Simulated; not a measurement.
Removal energies from the californium ion Cf4+, [Rn] 5f8, by Delta-SCF beside the eigenvalue of the level emptied. Method: scalar-relativistic Kohn-Sham, PBE, spin-polarised, spherical densities, finite nucleus; Fermi nuclear charge, rms radius of each element as measured or else 0.836 A^(1/3) + 0.57 fm; computed with a radial shooting solver on a logarithmic mesh with Libxc functionals. Open shells are filled with parallel spins first.

| removed from | final configuration | Delta-SCF (eV) | -eigenvalue (eV) |
|---|---|---|---|
| 5f | [Rn] 5f7 | 55.041 | 46.696 |
| 6p | [Hg] 5f8 6p5 | 70.528 | 64.080 |
| 6s | [Xe] 4f14 5d10 5f8 6s1 6p6 | 105.35 | 97.935 |
| 5d | [Xe] 4f14 5d9 5f8 6s2 6p6 | 181.01 | 171.29 |

Timing: 5 timed runs behind this took 0.43 to 0.45 s of wall time each (median 0.44 s), on one thread (processor not recorded).
